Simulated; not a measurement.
Question: These are the eigenvalues of the occupied orbitals of an atom or ion with whole-number occupations (eV). Method: scalar-relativistic Kohn-Sham, r2SCAN, spin-unpolarised, spherical densities, finite nucleus; meta-GGA in the generalised Kohn-Sham scheme; Fermi nuclear charge, rms radius of each element as measured or else 0.836 A^(1/3) + 0.57 fm; computed with a radial shooting solver on a logarithmic mesh with Libxc functionals.

| orbital | eigenvalue |
|---|---|
| 1s | -174435.8 |
| 2s | -35030.80 |
| 2p | -27018.25 |
| 3s | -9404.694 |
| 3p | -7249.399 |
| 3d | -5832.892 |
| 4s | -2730.643 |
| 4p | -2030.549 |
| 4d | -1488.419 |
| 4f | -970.5286 |
| 5s | -777.3245 |
| 5p | -548.3425 |
| 5d | -353.7564 |
| 6s | -232.6028 |
| 5f | -173.1707 |
| 6p | -169.1858 |

Which element is it, and in what charge state? The configuration may be excited.

Answer: Z = 108, hassium, charge +9: Hs9+ in [Rn] 5f13. The list shows which subshells hold electrons but not how many an open one holds; the 1s level, -6410.4 hartree, gives Z - s = 113.2 by -(Z - s)^2/2, which with screening and relativity narrows Z to a few neighbours, and the depths of the outer levels then fix element, charge and occupations together.

Time and hardware: the run behind this took 0.23 s on one thread (processor not recorded).
